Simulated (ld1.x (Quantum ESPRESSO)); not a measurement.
# Pseudopotential generation for dysprosium: PAW, PBE, fully relativistic.

| Property | Result |
| --- | --- |
| Element | dysprosium |
| Generator | ld1.x (Quantum ESPRESSO) 7.5 |
| Type | PAW |
| Functional | PBE |
| Relativity | fully relativistic |
| Frozen core | [Kr] 4d10 |
| Valence charge | 20 |
| Reference configuration | 4f10 5s2 5p6 5d0 6s1.5 6p0.5 |
| Partial waves | 5s (bound): rcut 1.70, rcutus 1.75 bohr; 6s (bound): rcut 1.70, rcutus 1.75 bohr; 5p (bound): rcut 2.50, rcutus 3.00 bohr; 6p (bound): rcut 2.50, rcutus 3.00 bohr; 5d (bound, empty): rcut 2.55, rcutus 3.10 bohr; 5d channel at 1.5 Ry: rcut 2.55, rcutus 3.10 bohr; 4f (bound): rcut 1.30, rcutus 1.60 bohr; 4f channel at 1.7 Ry: rcut 1.30, rcutus 1.60 bohr |
| Local potential | all-electron potential smoothed inside 1.40 bohr (lloc = -1) |
| Core correction | Bessel-smoothed model core inside 1.65 bohr |
| Augmentation charge | PSQ, radius 0.95 bohr |

Open shells are filled in proportion to 2j + 1 (rel_dist='average').

All-electron outer shells of the reference configuration (PBE, scalar-relativistic, ld1.x):

```csv
shell,level (eV),outermost node (bohr),outermost maximum (bohr)
4p,-292.33,0.28,0.51
4d,-153.74,0.26,0.53
5s,-49.68,0.63,1.16
5p,-26.10,0.67,1.33
6s,-4.17,1.57,3.44
4f,-3.84,–,0.54
5d,-1.70,0.76,2.09
6p,-1.49,1.92,4.76
```

Question: Does the generator finish with these settings?

Answer: No. ld1.x (Quantum ESPRESSO) 7.5 stopped with "find_q: problem finding q": no Bessel wave vectors were found for the pseudised augmentation function at its matching radius.

Time and hardware: the run behind this lasted 0.24 s of wall time on one thread (processor not recorded).
